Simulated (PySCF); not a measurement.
HNSi, SMILES [NH+]#[Si-]. Heavy atoms are numbered as in [NH+:2]#[Si-:3]. Hydrogens are named by the atom that carries them.

Coordinates come from a PBE0-D3(BJ)/def2-TZVPD optimisation.

Computed with M06-2X/def2-TZVPD (PySCF).

Mulliken values depend strongly on the basis, most of all with diffuse functions as here. ESP charges are fitted to the potential on shells at 1.4 to 2.0 van der Waals radii. Atomic charges (e), one atom of each kind:

```json
[
 {"atom": "H on N2", "ESP fit": "0.37", "Mulliken": "0.31", "meta-Löwdin": "0.25", "IAO": "0.28"},
 {"atom": "N2 (NH)", "ESP fit": "-0.69", "Mulliken": "-0.44", "meta-Löwdin": "-0.67", "IAO": "-0.79"},
 {"atom": "Si3", "ESP fit": "0.33", "Mulliken": "0.13", "meta-Löwdin": "0.42", "IAO": "0.51"}
]
```
